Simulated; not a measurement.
## What each rung costs, and what it gives

The pair of Cl⁻ (SMILES [Cl-], atom 1) and CHF3 (SMILES FC(F)F, atoms 2–6), both closed shells, in one local arrangement (a lower one may exist), relaxed at PBE0-D4/def2-TZVPD:

```xyz
6
angstrom
Cl -0.0273 0.1672 -2.8273
F 1.2309 -0.3100 0.9618
C 0.0047 -0.0286 0.4834
F -0.8200 -0.9888 0.9414
F -0.3823 1.1234 1.0623
H -0.0060 0.0369 -0.6216
```

Interaction energies are counterpoise-corrected; the time is that of the whole pair.

Computed with an electronic-structure code (basis: as named in each row); correlated methods freeze the cores. B3LYP uses VWN-RPA correlation. Extrapolation: Hartree–Fock as exp(−7.88 √X), correlation as X^−2.97.

Times are rough, for one single point on 4 threads of a shared host (Arm Neoverse V1).

The estimate by CCSD(T) at an estimated basis limit (MP2 extrapolated from triple and quadruple zeta, plus CCSD(T) − MP2 in triple zeta) is -69.3 kJ/mol.

| method | basis | time (s) | interaction energy (kJ/mol) | method less estimate |
| --- | --- | --- | --- | --- |
| HF | STO-3G | under 1 | -41.5 | 27.7 |
| PBE-D4 | STO-3G | under 1 | -47.8 | 21.5 |
| SPW92 | def2-SVP | under 1 | -90.8 | -21.5 |
| PBE-D4 | def2-SVP | under 1 | -78.1 | -8.9 |
| B3LYP-D4 | 6-31G | under 1 | -81.1 | -11.8 |
| PBE0-D4 | def2-SVP | under 1 | -82.2 | -13.0 |
| PBE-D4 | def2-TZVPPD | 2 | -68.5 | 0.7 |
| revPBE-D4 | def2-TZVPPD | 2 | -65.8 | 3.4 |
| BLYP-D4 | def2-TZVPPD | 2 | -65.9 | 3.3 |
| CCSD(T) | def2-SVP | 2 | -68.2 | 1.0 |
| PBE0-D4 | def2-TZVPPD | 2 | -70.7 | -1.5 |
| B3LYP-D4 | def2-TZVPPD | 2 | -69.3 | 0.0 |
| HSE06-D4 | def2-TZVPPD | 2 | -70.6 | -1.4 |
| wB97M-V | def2-SVP | 2 | -77.8 | -8.6 |
| r2SCAN-D4 | def2-TZVPPD | 3 | -67.2 | 2.0 |
| B2PLYP | def2-TZVPPD | 4 | -65.1 | 4.1 |
| wB97X-V | def2-TZVPPD | 5 | -68.0 | 1.2 |
| wB97M-V | def2-TZVPPD | 6 | -67.8 | 1.5 |
| B97M-V | def2-TZVPPD | 7 | -64.8 | 4.5 |
| MP2 | def2-QZVPPD | 10 | -68.1 | 1.2 |
| CCSD(T) | def2-TZVPPD | 120 | -65.6 | 3.7 |

T1 diagnostic: at most 0.013.
